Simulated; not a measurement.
**Redistribution: C4H9Br + C2H7N → C4H11N + C2H5Br**

Species: C4H9Br (2-bromo-2-methylpropane) `CC(C)(C)Br`, singlet; C2H7N (ethanamine) `CCN`, singlet; C4H11N `CC(C)(C)N`, singlet; C2H5Br (bromoethane) `CCBr`, singlet. The partners trade Br for NH2; both sit on C, so the bond types are kept.

Shapes, held fixed at every level: PBE0-D4/def2-TZVP. Flexible molecules stand in one conformer, not always the lowest. Programs: an electronic-structure code. The zero-point and thermal change to 298 K, harmonic and unscaled (PBE0-D4/def2-TZVP), is -0.7 kJ/mol.

**The experiment to reproduce.** Tabulated heats of formation (Active Thermochemical Tables, CRC Handbook of Chemistry and Physics): C4H9Br -132.4 (CRC); C2H7N -47.5 (CRC); C4H11N -121.0 (CRC); C2H5Br -63.1 (ATcT) kJ/mol, which give ΔH(298 K) = -4.2 kJ/mol.

```csv
level,kind,ΔH (kJ/mol),computed − measured
HF/def2-TZVPP,Hartree–Fock,-4.2,0.0
BHLYP-D4/def2-TZVPP,global hybrid,-1.3,+2.9
PBE0-D4/def2-TZVPP,global hybrid,-1.3,+3.0
r2SCAN0-D4/def2-TZVPP,global hybrid,-1.9,+2.3
wB97M-V/def2-TZVPP,range-separated hybrid,-2.6,+1.7
MP2/def2-SVP,perturbation theory,0.0,+4.2
CCSD/def2-SVP,coupled cluster or CI,-2.3,+1.9
CCSD(T)/def2-TZVPP,coupled cluster or CI,-2.0,+2.3
```

Nearest: HF/def2-TZVPP (0.0); farthest: MP2/def2-SVP (+4.2). 8 of 8 levels lie within 10 kJ/mol. The heats of C4H9Br come from older tables and can be uncertain by 10 kJ/mol or more. Relativity is left out for Br. Outer-core shells of Br are correlated in most correlated rows, in sets that cover them unevenly.

Cost: 28 timed runs behind this (inputs of 8 to 16 atoms) took 1.1 s to 10 min of wall time each (median 6.3 s), on 2 to 4 threads of AMD EPYC 7R13 (where recorded), plus one NVIDIA H100 GPU for 7 of the runs. Some hosts and some GPUs were shared with other jobs. The program was a development build.
